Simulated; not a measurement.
Reactions of GeH6OSi (`[OH][GeH2][SiH3]`).

Computed with an electronic-structure code on PBE0-D4/def2-TZVP structures; ΔE is electronic, products minus reactants. CCSD(T)/CBS adds triple-zeta CCSD(T) − MP2 to the extrapolated MP2 energy (def2 sets, frozen cores). This one scheme is used for every species, atoms too. Functionals use def2-TZVPP. No spin–orbit coupling; open shells (•) take unrestricted orbitals. Spin–orbit coupling would lower the free atoms: a little for O, Si; clearly for Ge. def2 core potentials past Kr. For Ge, Mg, Te outer-core shells are correlated without core-valence functions, so the limit isn't a true one: a few kJ/mol of doubt a bond, and 10 to 20 or more in all where bonds break to atoms. Scalar relativity is left out up to krypton. Each species was taken in one conformer, which may not be the lowest.

```tsv
reaction	CCSD(T)/CBS(def2) (eV)
`[OH][GeH2][SiH3]` + CH₃NH₂ → `C[NH][GeH2][OH]` + SiH₄	?
`[OH][GeH2][SiH3]` → `[OH][GeH2]`• + `[SiH3]`•	3.31
`[OH][GeH2][SiH3]` → `[GeH2]` + `O[SiH3]`	1.20
`[OH][GeH2][SiH3]` → Ge• + 6 H• + O• + Si•	?
`[OH][GeH2][SiH3]` + H₂Te → `[SiH3][TeH]` + `[OH][GeH3]`	-0.49
`[OH][GeH2][SiH3]` + `[OH][GeH2][OH]` → `[OH][GeH2][O][SiH3]` + `[OH][GeH3]`	?
`[OH][GeH2][SiH3]` + CH₃OH → `O[CH2][GeH2][SiH3]` + H₂O	0.38
`[OH][GeH2][SiH3]` + `C[SiH](O)O` → `C[SiH](O)[O][GeH2][OH]` + SiH₄	-0.56
`[OH][GeH2][SiH3]` + `OBS` → `OBS[SiH3]` + `[OH][GeH3]`	-0.39
`[OH][GeH2][SiH3]` + `[OH][MgH]` → `[MgH][O][SiH3]` + `[OH][GeH3]`	-1.13
```

Q: Fill in the missing values. (Best estimate.)

A: Computed: `[OH][GeH2][SiH3]` + CH₃NH₂ → `C[NH][GeH2][OH]` + SiH₄: -0.11 eV; `[OH][GeH2][SiH3]` → Ge• + 6 H• + O• + Si•: +27.58 eV; `[OH][GeH2][SiH3]` + `[OH][GeH2][OH]` → `[OH][GeH2][O][SiH3]` + `[OH][GeH3]`: -0.95 eV.

Largest T1 diagnostic: 0.015, for `[SiH3]`•.

Wall-clock times of runs on species here (3 to 14 atoms): PBE0-D4/def2-TZVPP single point (22 runs), 0.2 to 3.9 s each on 2 to 4 threads, plus one NVIDIA H100 GPU for one of the runs; PBE0-D4/def2-TZVP vibrational analysis (18 runs), 0.8 s to 1.9 min each on 2 to 4 threads. They ran on various AMD EPYC, Arm Neoverse and Intel Xeon processors (where recorded). Some hosts and some GPUs were shared with other jobs. The program was a development build.
